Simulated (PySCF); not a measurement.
Ranking problems on computed properties.

Species are written as SMILES; each is one conformer at its optimised geometry, gas phase, non-relativistic unless stated. Electronic properties by PySCF.

The conformers computed, where there is a choice (atom-mapped SMILES and torsion angles):
- `[CH:1]#[C:2][CH2:3][S:4][SiH2:5][C:6]([F:7])([F:8])[F:9]`: C2–C3–S4–Si5 -61°, C3–S4–Si5–C6 -176°, S4–Si5–C6–F7 6°
- `[CH2:1]=[C:2]([SiH2:3][SiH2:4][NH2:5])[S:6][CH3:7]`: C1–C2–Si3–Si4 68°, C2–Si3–Si4–N5 -145°, C1–C2–S6–C7 -1°, H–N5–Si4–Si3 -173°, H–N5–Si4–Si3 48°
- `[CH2:1]=[C:2]([F:3])[CH2:4][N:5]1[SiH2:6][NH:7][SiH2:8]1`: C1–C2–C4–N5 -100°, C2–C4–N5–Si6 -78°
- `[N:1]#[C:2][SiH2:3][CH2:4][C@@H:5]([F:6])[SiH2:7][NH2:8]`: C2–Si3–C4–C5 64°, Si3–C4–C5–F6 55°, C4–C5–Si7–N8 -59°, H–N8–Si7–C5 -45°, H–N8–Si7–C5 177°
- `[CH2:1]=[CH:2][N:3]([CH3:4])[SiH2:5][PH2:6]`: C1–C2–N3–C4 -1°, C2–N3–Si5–P6 -1°, H–P6–Si5–N3 -78°, H–P6–Si5–N3 -171°
- `[CH2:1]=[CH:2]/[CH:3]=[CH:4]\[C:5]#[N:6]`: C1–C2–C3–C4 180°
- `[N:1]#[C:2][CH2:3][CH:4]1[CH:5]=[CH:6]1`: C2–C3–C4–C5 85°
- `[CH3:1][C@@H:2]([Cl:3])[C@@H:4]1[C@H:5]([F:6])[C@@H:7]1[F:8]`: C1–C2–C4–C5 149°
- `[H]/[N:6]=[CH:5]\[C:3]([C:2]#[CH:1])=[CH2:4]`: C2–C3–C5–N6 0°
- `[CH:1]#[C:2][Si@H:3]([F:4])[S:5][CH2:6][CH:7]([F:8])[F:9]`: C2–Si3–S5–C6 149°, Si3–S5–C6–C7 76°, S5–C6–C7–F8 56°
- `[CH3:1][O:2][C:3](=[O:4])[c:5]1[n:6][n:7][cH:8][o:9]1`: C1–O2–C3–O4 0°, O2–C3–C5–N6 0°
- `[CH3:1][C:2]#[C:3][Si@@H:4]([SH:5])[C:6]([F:7])([F:8])[F:9]`: C3–Si4–C6–F7 50°, H–S5–Si4–C3 91°
- `[CH2:1]=[CH:2][CH2:3][Si@H:4]([SH:5])[NH:6][SiH3:7]`: C1–C2–C3–Si4 -102°, C2–C3–Si4–S5 57°, C3–Si4–N6–Si7 -56°, H–S5–Si4–C3 -21°

(1) Rank by lowest triplet excitation (Tamm–Dancoff), highest first (TDA CAM-B3LYP/def2-SVPD at GFN2-xTB geometries).
A. `C=C1C=C1Cl`
B. `C#CCS[SiH2]C(F)(F)F`
C. `C=CN(C)[SiH2]P`
D. `C=C([SiH2][SiH2]N)SC`
E. `C=C(F)CN1[SiH2]N[SiH2]1`
F. `C=C/C=C\C#N`
G. `N#C[SiH2]C[C@@H](F)[SiH2]N`

(2) Rank by smallest rotational constant, lowest first (GFN2-xTB).
A. `C=C1C=C1Cl`
B. `C[C@@H](Cl)[C@@H]1[C@H](F)[C@@H]1F`
C. `C(CN1[SiH2]N[SiH2]1)(=C)F`
D. `C#CCS[SiH2]C(F)(F)F`
E. `N#CCC1C=C1`
F. `[H]/N=C\C(=C)C#C`
G. `C=C([SiH2][SiH2]N)SC`

(3) Rank by HOMO–LUMO gap, lowest first (CAM-B3LYP/def2-SVPD at GFN2-xTB geometries).
A. `C#C[Si@H](F)SCC(F)F`
B. `N#CCC1C=C1`
C. `C=C/C=C\C#N`
D. `C#CC(=C)/C=N\[H]`
E. `COC(=O)c1nnco1`
F. `C=CN(C)[SiH2]P`
G. `C(F)(CN1[SiH2]N[SiH2]1)=C`
H. `C=C1C=C1Cl`

(4) By how much do the two ends of that ranking differ?

(5) Rank by electronic spatial extent ⟨r²⟩ about the centre of nuclear charge, highest first (CAM-B3LYP/def2-SVPD at GFN2-xTB geometries).
A. `N#C[SiH2]C[C@H]([SiH2]N)F`
B. `C=C/C=C\C#N`
C. `N#CCC1C=C1`
D. `CC#C[Si@@H](S)C(F)(F)F`
E. `C=C(F)CN1[SiH2]N[SiH2]1`
F. `C=CN(C)[SiH2]P`

(6) Rank by static isotropic polarisability, lowest first (CAM-B3LYP/def2-SVPD at GFN2-xTB geometries).
A. `C=C(F)CN1[SiH2]N[SiH2]1`
B. `C=C([SiH2][SiH2]N)SC`
C. `N#C/C=C\C=C`
D. `C(=C)(/C=N\[H])C#C`
E. `[Si@@H](CC=C)(S)N[SiH3]`

(7) By how much do the two ends of that ranking differ?

(8) Rank by lowest singlet excitation, lowest first (TDDFT CAM-B3LYP/def2-SVPD at GFN2-xTB geometries).
A. `[SiH2]1N[SiH2]N1CC(=C)F`
B. `C=CN(C)[SiH2]P`
C. `C=C1C(Cl)=C1`
D. `C#CCS[SiH2]C(F)(F)F`
E. `Cl[C@@H]([C@H]1[C@H]([C@H]1F)F)C`
F. `C=CC[Si@H](S)N[SiH3]`
G. `COC(=O)c1nnco1`

(9) By how much do the two ends of that ranking differ?

## Answers

(1) G (6.01 eV), B (4.93 eV), E (4.46 eV), C (4.26 eV), D (3.67 eV), A (3.46 eV), F (2.84 eV).

(2) D (0.530 GHz), G (0.583 GHz), C (0.833 GHz), B (0.948 GHz), E (1.943 GHz), A (2.017 GHz), F (2.090 GHz).

(3) C (7.58 eV), H (7.95 eV), D (8.07 eV), F (8.32 eV), G (8.43 eV), A (8.74 eV), E (8.85 eV), B (9.78 eV).

(4) By 2.20 eV, between `N#CCC1C=C1` and `C=C/C=C\C#N`.

(5) D (1961 bohr²), A (1888 bohr²), E (1429 bohr²), F (1130 bohr²), B (671 bohr²), C (609 bohr²).

(6) D (67.3 au), C (70.4 au), A (96.5 au), E (115.4 au), B (121.8 au).

(7) By 54.5 au, between `C=C([SiH2][SiH2]N)SC` and `[H]/N=C\C(=C)C#C`.

(8) C (4.72 eV), G (4.95 eV), A (5.15 eV), D (5.43 eV), B (5.56 eV), F (6.32 eV), E (7.19 eV).

(9) By 2.47 eV, between `C[C@@H](Cl)[C@@H]1[C@H](F)[C@@H]1F` and `C=C1C=C1Cl`.

Time and hardware: 14 timed runs behind this (TDDFT CAM-B3LYP/def2-SVPD; inputs of 8 to 18 atoms) needed 11 s to 3.1 min of wall time each (median 80 s), on one thread of various AMD EPYC, Arm Neoverse and Intel Xeon processors (where recorded). Some hosts were shared, so the times are rough.
